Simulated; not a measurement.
Gas-phase electronic energies from the program, PBE0-D4/def2-TZVP geometries. CCSD(T)/CBS adds triple-zeta CCSD(T) − MP2 to the extrapolated MP2 energy (def2 sets, frozen cores). This one scheme is used for every species. DFT in def2-TZVPP. Triplets are unrestricted, without spin–orbit coupling. Each species was taken in one conformer, which may not be the lowest.

`C[O][Al]([NH2])[SiH3]` → `[CH2]` (triplet) + `[NH2][Al]([OH])[SiH3]`  (formal loss of a carbene)

| level | ΔE (kJ/mol) |
| --- | --- |
| ωB97M-V | 379.9 |
| r2SCAN | 353.4 |
| HF/def2-TZVPP | 240.9 |
| CCSD/def2-TZVPP | 355.2 |
| HF/def2-QZVPP | 241.1 |
| MP2/def2-QZVPP | 377.2 |
| SCS-MP2/def2-QZVPP | 384.5 |
| HF/CBS(def2) | 241.1 |

Problem. What does CCSD(T)/CBS give? (Estimate.)

Solution. Computed: +373.5 kJ/mol. The listed levels differ from it by 6.4, -20.1, -132.6, -18.3, -132.4, 3.7, 11.0, -132.4 kJ/mol.

Largest T1 diagnostic among the species: 0.013.

In def2-TZVPP, CCSD(T) changes the Hartree–Fock value by +124.4 kJ/mol (the triples alone add +10.1 kJ/mol) and MP2 changes it by +131.6 kJ/mol. From PBE to PBE0 (25 % exact exchange), in def2-TZVPP and without D4, ΔE moves by −8.8 kJ/mol. The D4 term adds +9.2 kJ/mol with B3LYP and +5.2 kJ/mol with PBE0; it sums over pairs of atoms, weighted by their polarisabilities, and B3LYP, whose exchange is more repulsive, gets the larger term.

B3LYP here is the variant with VWN-RPA as its local correlation; programs differ in this.

CCSD(T)/CBS has its own doubt, a few kJ/mol and more with outer-core shells, so smaller differences from it don't rank the levels.

Wall-clock times of runs on species here (3 to 13 atoms): PBE0-D4/def2-TZVPP single point (3 runs), 0.5 to 4.1 s each on 2 to 4 threads; B97M-V/def2-TZVPP single point (2 runs), 1.1 to 13 s each on 2 threads; PBE0-D4/def2-TZVP vibrational analysis (2 runs), 1.9 s to 2.8 min each on 2 threads; CCSD(T)/def2-TZVPP single point (3 runs), 1 s to 4.2 min each on 2 to 4 threads. They ran on AMD EPYC 7R13 or Arm Neoverse V1. The hosts were shared, and the program was a development build.
